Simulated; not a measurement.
`[F][SnH2][GeH3]` + `[CH3][SnH2][N]=C=O` → `[CH3][SnH2][GeH3]` + `O=C=[N][SnH2][F]`  (redistribution)

Calculated with an electronic-structure code (gas phase, PBE0-D4/def2-TZVP geometries, no zero-point term in ΔE). CCSD(T)/CBS adds triple-zeta CCSD(T) − MP2 to the extrapolated MP2 energy (def2 sets, frozen cores). DFT in def2-TZVPP. HSE06 is defined as in plane-wave codes. Elements past krypton have def2 core potentials. For Ge, Sn outer-core shells are correlated without core-valence functions, which leaves a few kJ/mol of doubt a bond. Scalar relativity is left out up to krypton. Each species was taken in one conformer, which may not be the lowest.

```json
{"level": "PBE-D4", "ΔE (eV)": "0.05"}
{"level": "revPBE-D4", "ΔE (eV)": "0.05"}
{"level": "B97M-V", "ΔE (eV)": "0.06"}
{"level": "r2SCAN0-D4", "ΔE (eV)": "0.05"}
{"level": "HSE06", "ΔE (eV)": "0.05"}
{"level": "CCSD(T)/def2-SVP", "ΔE (eV)": "0.02"}
{"level": "CCSD(T)/def2-TZVPP", "ΔE (eV)": "0.03"}
{"level": "HF/CBS(def2)", "ΔE (eV)": "0.08"}
```

Question: What does CCSD(T)/CBS give? (Best estimate.)

Answer: Computed: +0.04 eV. The listed levels differ from it by 0.01, 0.01, 0.02, 0.01, 0.01, -0.02, -0.01, 0.04 eV.

Largest T1 diagnostic among the species: 0.016.

In def2-TZVPP, CCSD(T) changes the Hartree–Fock value by −0.04 eV (the triples alone add −0.01 eV) and MP2 changes it by −0.05 eV. Leaving LDA and LC-ωPBE aside and taking each functional with its dispersion term where it has one, the values, not all of them listed here, spread over 0.03 eV, from PBE-QIDH to BLYP-D4.

CCSD(T)/CBS has its own doubt, a few kJ/mol and more with outer-core shells, so smaller differences from it don't rank the levels.

Wall-clock times of runs on species here (7 to 11 atoms): revPBE-D4/def2-TZVPP single point (4 runs), 0.85 to 2.8 s each on 2 to 4 threads; PBE0-D4/def2-TZVP vibrational analysis (4 runs), 45 to 59 s each on 2 to 4 threads, plus one NVIDIA H100 GPU for one of the runs. They ran on various AMD EPYC and Intel Xeon processors (where recorded). Some hosts and some GPUs were shared, and the program was a development build.
